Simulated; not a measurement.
Pa41+, configuration [Kr] 4d10 4f4.

Method: Dirac Kohn-Sham, LDA (Slater exchange, Perdew-Wang correlation), spin-unpolarised, spherical densities, finite nucleus; open shells are shared between the two j in proportion to 2j + 1; Fermi nuclear charge, rms radius 5.6995 fm; computed with a radial shooting solver on a logarithmic mesh with Libxc functionals.

Energy parts (hartree):
part                       energy
total                 -26270.6717
kinetic                32130.7948
electron-nucleus      -64491.2818
Hartree                 6474.9798
exchange-correlation    -385.1645

Orbitals (lengths in bohr, moments of r in powers of bohr; r(max) is where P^2 peaks):
\begin{tabular}{lrrr}
orbital & occ. & eigenvalue (hartree) & r(max) \\ \hline
1s1/2 & 2 & -4198.224 & 0.008297 \\
2s1/2 & 2 & -831.4090 & 0.04941 \\
2p1/2 & 2 & -804.6227 & 0.03533 \\
2p3/2 & 4 & -671.5149 & 0.04413 \\
3s1/2 & 2 & -254.6761 & 0.1391 \\
3p1/2 & 2 & -242.4201 & 0.1288 \\
3p3/2 & 4 & -211.5218 & 0.1461 \\
3d3/2 & 4 & -191.8355 & 0.1124 \\
3d5/2 & 6 & -185.5130 & 0.1170 \\
4s1/2 & 2 & -104.9167 & 0.3027 \\
4p1/2 & 2 & -99.40107 & 0.2976 \\
4p3/2 & 4 & -90.25318 & 0.3279 \\
4d3/2 & 4 & -81.46640 & 0.3124 \\
4d5/2 & 6 & -79.65681 & 0.3207 \\
4f5/2 & 1.71429 & -68.73821 & 0.2631 \\
4f7/2 & 2.28571 & -68.20867 & 0.2664 \\
5s1/2 & 0 & -56.15338 & 0.5670 \\
5p1/2 & 0 & -53.59638 & 0.5713 \\
5p3/2 & 0 & -50.05363 & 0.6155 \\
\end{tabular}

The highest occupied level is 4f7/2 at -1856.1 eV. For comparison, the ionisation energy in NIST's Atomic Spectra Database is 1910 eV (theoretical). In exact Kohn-Sham theory the highest level is minus the ionisation energy, but local and semilocal functionals leave it too shallow, through self-interaction and a potential that decays too fast; potentials with the right tail come closer. Summed over all electrons, <r^2> = 3.127 bohr^2, which gives a Langevin (diamagnetic) susceptibility term of -2.48 x 10^-6 cm^3/mol.

Beside tabulated values, note that spin-unpolarised runs miss the spin-polarisation part of the exchange energy of open shells.

The calculation behind this took 0.16 s (wall time) on one thread (processor not recorded).
